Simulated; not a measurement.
`CCCBN` + CH₃NH₂ → `CNBN` + `CCC`  (ligand exchange at a B–C bond)

Program: an electronic-structure code. Geometries: PBE0-D4/def2-TZVP. ΔE: electronic, gas phase. CCSD(T)/CBS adds triple-zeta CCSD(T) − MP2 to the extrapolated MP2 energy (def2 sets, frozen cores). DFT in def2-TZVPP. B3LYP here is the variant with VWN-RPA as its local correlation; programs differ in this. One conformer a species, not always the lowest.

```csv
level,ΔE (kJ/mol)
ωB97X-V,-105.3
r2SCAN,-109.3
PBE0,-107.2
B3LYP,-111.9
HF/def2-TZVPP,-114.0
CCSD/def2-TZVPP,-104.8
HF/def2-QZVPP,-114.2
CCSD/CBS(def2),-104.6
```

Task: What does CCSD(T)/CBS give? (Best estimate.)

Result: The calculation gave: -103.6 kJ/mol. The listed levels differ from it by -1.7, -5.7, -3.6, -8.3, -10.4, -1.2, -10.6, -1.0 kJ/mol.

Largest T1 diagnostic among the species: 0.011.

In def2-TZVPP, CCSD(T) changes the Hartree–Fock value by +10.2 kJ/mol (the triples alone add +1.0 kJ/mol) and MP2 changes it by +7.7 kJ/mol.

CCSD(T)/CBS has its own doubt, a few kJ/mol and more with outer-core shells, so smaller differences from it don't rank the levels.

Wall-clock times of runs on species here: PBE0-D4/def2-TZVP vibrational analysis (3 runs), 25 s to 2.6 min each. They ran on 2 threads of Arm Neoverse V1 (where recorded). Some shared hosts; development build.
